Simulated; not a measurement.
Question: Charge is removed step by step from the 7s up level of the americium ion Am+, starting from [Rn] 5f7 7s(up 1, down 0). Calculated with a radial shooting solver on a logarithmic mesh with Libxc functionals: scalar-relativistic Kohn-Sham, BLYP, spin-polarised, spherical densities, point nucleus; open shells are filled with parallel spins first (spin-orbit coupling, left out, can overturn this in heavy ions). At the starting occupation the eigenvalue is -9.386 eV. Estimate the energy to remove one whole electron from this level, the eigenvalue at the end, and how far E(n) bends from a straight line.

Answer: Delta-SCF 12.230 eV; final eigenvalue -15.163 eV; the deviation from the straight line is -0.721 eV at 0.5 electron removed, the largest on the grid computed. Slater's transition state (half an electron removed) gives 12.222 eV. Integrating minus the eigenvalue over the occupation (Janak's theorem) gives 12.239 eV. In this scalar-relativistic scheme the density is built from large components alone, so the theorem holds only approximately. The mean slope of the eigenvalue, de/dn, is 5.78 eV per electron. Ionisation energy of Am+ in the NIST Atomic Spectra Database: 11.7 eV (semi-empirical).

Run times: 11 timed runs behind this took 0.37 to 0.38 s of wall time each (median 0.38 s), on one thread (processor not recorded).
